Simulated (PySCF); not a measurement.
From one molecule to another.

First species: C2H7NSi.
Cartesian coordinates in Å at the PBE0-D3(BJ)/def2-SVP level; atoms count from 1:
```
atom  x, y, z in Å
C1    -2.1158   -0.0069   -0.4381
C2    -1.0244    0.0751    0.3319
Si3    0.5758   -0.7968   -0.0773
N4     1.8692    0.3553   -0.1092
H5    -3.0528    0.5025   -0.1848
H6    -2.1220   -0.5939   -1.3643
H7    -1.0755    0.6822    1.2459
H8     0.9510   -1.7953    0.9720
H9     0.3192   -1.5505   -1.3541
H10    2.8250    0.0293   -0.0202
H11    1.8190    1.1446   -0.7440
```

Second species: C₂H₂BrF.
SMILES: `F/C=C/Br`

Levels: CAM-B3LYP/def2-SVPD for dipole moment, HOMO energy, LUMO energy, HOMO–LUMO gap, static isotropic polarisability and electronic spatial extent ⟨r²⟩ about the centre of nuclear charge; TDDFT CAM-B3LYP/def2-SVPD for lowest singlet excitation; TDA CAM-B3LYP/def2-SVPD for lowest triplet excitation (Tamm–Dancoff); ΔSCF CAM-B3LYP/def2-SVPD for vertical ionisation energy; PBE0-D3(BJ)/def2-SVP for rotational constant A and rotational constant C. Geometries: PBE0-D3(BJ)/def2-SVP. Each structure is a single optimised conformer of the isolated species, non-relativistic unless stated. Electronic properties by PySCF.

Dipoles, sizes and rotational constants follow the conformer. The torsions of the flexible species, by atom-mapped SMILES:
- `[CH2:1]=[CH:2][SiH2:3][NH2:4]`: C1–C2–Si3–N4 125°, H–N4–Si3–C2 161°, H–N4–Si3–C2 -58°

```json
{"property": "dipole moment", "column X": "0.20 D", "column Y": "0.97 D"}
{"property": "HOMO energy", "column X": "-8.70 eV", "column Y": "-8.78 eV"}
{"property": "LUMO energy", "column X": "0.63 eV", "column Y": "0.59 eV"}
{"property": "HOMO–LUMO gap", "column X": "9.33 eV", "column Y": "9.37 eV"}
{"property": "lowest singlet excitation", "column X": "5.58 eV", "column Y": "6.11 eV"}
{"property": "lowest triplet excitation (Tamm–Dancoff)", "column X": "4.03 eV", "column Y": "4.22 eV"}
{"property": "static isotropic polarisability", "column X": "47.4 au", "column Y": "61.0 au"}
{"property": "vertical ionisation energy", "column X": "9.79 eV", "column Y": "9.71 eV"}
{"property": "electronic spatial extent ⟨r²⟩ about the centre of nuclear charge", "column X": "618 bohr²", "column Y": "478 bohr²"}
{"property": "rotational constant A", "column X": "53.035 GHz", "column Y": "15.255 GHz"}
{"property": "rotational constant C", "column X": "1.611 GHz", "column Y": "2.885 GHz"}
```

Which column belongs to which species?

Column X is the second species and column Y the first. The first has 11 atoms and 40 electrons, the second 6 and 58.

How does each property change from the first species to the second?

dipole moment -0.77 D; HOMO energy +0.08 eV; LUMO energy +0.04 eV; HOMO–LUMO gap -0.04 eV; lowest singlet excitation -0.53 eV; lowest triplet excitation (Tamm–Dancoff) -0.19 eV; static isotropic polarisability -13.6 au; vertical ionisation energy +0.08 eV; electronic spatial extent ⟨r²⟩ about the centre of nuclear charge +140 bohr²; rotational constant A +37.780 GHz; rotational constant C -1.274 GHz.

On the first: The polarisability is 9.04 Å³ as a volume (1 au = 0.148185 Å³), or 1.53 au for each of the 40 electrons. S1 lies 3.26 eV below the HOMO–LUMO gap; its leading configuration is HOMO→LUMO, weight 0.85.

On the second: No computed singlet falls in the visible range (750 to 380 nm, 1.65 to 3.26 eV); S1 lies 2.32 eV above its blue end. A dipole of 0.20 D is allowed in Cs, and pure rotational transitions are dipole-allowed. Relativistic effects, spin–orbit coupling among them, are left out although an element past zinc is present.

Wall-clock times with 6 to 11 atoms in the input: PBE0-D3(BJ)/def2-SVP geometry optimisation (2 runs), 15 to 23 s each; TDDFT CAM-B3LYP/def2-SVPD (2 runs), 15 to 52 s each. They ran on one thread (processor not recorded). This isn't a like-for-like benchmark.
